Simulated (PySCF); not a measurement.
CH6AlClSi, SMILES [CH3][Al]([SiH3])[Cl].

Geometry: r2SCAN-D4/def2-SVP.

Two levels are set side by side: TDDFT-PBE/def2-SVPD (PySCF) and TDDFT-CAM-B3LYP/def2-SVPD (PySCF). Vertical, same geometry. The lowest singlet is HOMO→LUMO 98 % with PBE and HOMO→LUMO 98 % with the other functional; states are paired by order. Differences are taken from unrounded values.

```json
[
 {"quantity": "lowest singlet excitation (eV)", "TDDFT-CAM-B3LYP": "4.78", "TDDFT-PBE": "4.30", "TDDFT-PBE minus TDDFT-CAM-B3LYP": "-0.48"},
 {"quantity": "lowest triplet excitation (TDA) (eV)", "TDDFT-CAM-B3LYP": "4.14", "TDDFT-PBE": "3.76", "TDDFT-PBE minus TDDFT-CAM-B3LYP": "-0.38"},
 {"quantity": "first bright state (f over 0.05) (eV)", "TDDFT-CAM-B3LYP": "6.37", "TDDFT-PBE": "5.66", "TDDFT-PBE minus TDDFT-CAM-B3LYP": "-0.72"},
 {"quantity": "its oscillator strength", "TDDFT-CAM-B3LYP": "0.25", "TDDFT-PBE": "0.16", "TDDFT-PBE minus TDDFT-CAM-B3LYP": "-0.09"}
]
```

Functionals without exact exchange tend to place singlet excitations lower, as here. Differences between two approximate levels are no errors against the true value.

Rough cost on one machine, each run with all the roots and properties that it gave: TDDFT-CAM-B3LYP against TDDFT-PBE about 7 times.
